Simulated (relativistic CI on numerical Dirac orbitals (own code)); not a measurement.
## Cubic crystal-field splitting of Lr⁴⁺ by operator equivalents

Problem. Lr⁴⁺ (5f13) sits in a cubic field with the Wybourne parameters B⁴₀ = -4570 and B⁶₀ = 480 cm⁻¹. Find the levels of its ground J multiplet, neglecting the mixing with the other J.

Working.
1. One f hole has the ground level ²F7/2 with g_J = 8/7 and the Stevens factors β = −2/1155 and γ = 4/27027.
2. Stevens form: B₄ = β B⁴₀/8 = 0.9892 and B₆ = γ B⁶₀/16 = 0.00444 cm⁻¹, in H = B₄(O₄⁰ + 5O₄⁴) + B₆(O₆⁰ − 21O₆⁴).
3. For J = 7/2 the eigenvalues are E(Γ6) = 840B₄ − 25200B₆ = 719.0, E(Γ7) = −1080B₄ − 15120B₆ = -1135.4 and E(Γ8) = 120B₄ + 20160B₆ = 208.2 cm⁻¹.
4. Order and energies above the lowest: Γ7 0.0, Γ8 1343.7, Γ6 1854.5 cm⁻¹. A Γ7 ground doublet has the isotropic |g| = 3.429.

Check. Diagonalising spin-orbit coupling (free-ion gap 20613 cm⁻¹, from a Dirac-Coulomb-Breit calculation) and field together in all 14 states gives Γ7 0.0, Γ8 1377.0, Γ6 1894.7 cm⁻¹, with |g| = 3.478. The other multiplet starts at 20959 cm⁻¹; the differences from the hand values come from J mixing and grow with the ratio of the field to that gap.
